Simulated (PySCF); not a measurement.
This PySCF input asks for the NMR shieldings of SMILES [H]/N=C\CS[SiH2][SiH2][SiH3], C2H11NSSi3; the geometry comes from GFN2-xTB.

```python
import basis_set_exchange as bse
import numpy as np
from pyscf import gto, dft
from pyscf.prop import nmr

atoms = """
N    -2.480583   -0.990149    1.493836
C    -2.521633    0.029495    0.773724
C    -2.413711    0.131217   -0.719884
S    -1.734532   -1.362118   -1.520933
Si    0.303985   -1.348447   -0.796498
Si    1.178240    0.799692   -0.676640
Si    3.465428    0.888876   -0.352688
H    -2.358407   -1.864344    0.978436
H    -2.668547    0.983592    1.275725
H    -1.809213    0.992642   -1.007620
H    -3.415161    0.258334   -1.137457
H     0.282705   -2.049680    0.488317
H     0.914298   -2.243978   -1.773027
H     0.776760    1.554032   -1.879371
H     0.472336    1.521089    0.399704
H     4.040384   -0.458852   -0.336698
H     4.150331    1.640584   -1.404129
H     3.808561    1.524331    0.918788
"""
names = dict.fromkeys(["N", "C", "S", "Si", "H"], "pcSseg-1")
basis = {el: gto.basis.parse(bse.get_basis(n, elements=[el], fmt="nwchem")) for el, n in names.items()}
mol = gto.M(atom=atoms, basis=basis, charge=0, verbose=0)
mf = dft.RKS(mol, xc="PBE0")
mf.grids.level = 2
mf.grids.alignment = dft.numint.BLKSIZE   # the property module wants whole blocks of grid points
mf.conv_tol = 1e-9
mf.kernel()

calc = nmr.RKS(mf)   # GIAO
C = mf.mo_coeff
Co = C[:, mf.mo_occ > 0]
resp = mf.gen_response(singlet=True, hermi=2)
def vind(x):   # induced exchange potential for any number of trial vectors
    d = np.einsum("pi,xij,qj->xpq", C, 2 * x.reshape(-1, C.shape[1], Co.shape[1]), Co, optimize=True)
    return np.einsum("xpq,pi,qj->xij", resp(d - d.transpose(0, 2, 1)), C, Co, optimize=True).ravel()
mo1, _ = nmr.rhf.solve_mo1(calc, with_cphf=vind)
sigma = calc.kernel(mo1)
for i, s in enumerate(sigma):   # ppm
    print("%2d %-2s %9.2f" % (i, mol.atom_pure_symbol(i), np.trace(s) / 3))
```

**Question.** Give the expected output.

**Answer.** 
```
 0 N     -99.42
 1 C      19.22
 2 C     145.60
 3 S     711.75
 4 Si    401.02
 5 Si    484.09
 6 Si    470.62
 7 H      19.70
 8 H      23.89
 9 H      28.59
10 H      28.37
11 H      27.00
12 H      27.25
13 H      28.37
14 H      28.33
15 H      28.41
16 H      28.18
17 H      28.23
```

These numbers come from an equivalent density-fitted implementation of the same equations, which agrees with the script to about 0.01 ppm for H and up to a few tenths of a ppm for heavy atoms, so last digits may differ.

**Question.** Turn these shieldings into chemical shifts. Chemical shifts δ = σref − σ; NH3 for ¹⁵N (σref 267.73); ¹³C (σref 186.93) and ²⁹Si (σref 349.16) and ¹H (σref 31.72) vs TMS; ³³S (σref 503.73) against CS2, all at this level.

**Answer.** Averaging equivalent atoms: N 0: 367.2; C 1: 167.7; C 2: 41.3; S 3: -208; Si 4: -51.9; Si 6: -121.5; Si 5: -134.9; H 7: 12.02; H 8: 7.83; H 11/12: 4.59; H 15/16/17: 3.45; H 13/14: 3.37; H 9/10: 3.24 ppm. Experimental scales use liquid or dissolved standards, which lie at an offset from isolated NH3 (liquid NH3: subtract about 20 ppm). Unscaled 15N shifts of sp2 nitrogen come out 20 to 40 ppm too high even then.

Size and cost of the density-fitted run: 202 basis functions, 66 s wall time on 1 thread of an Arm Neoverse N1, shared host; peak memory 0.85 GiB.
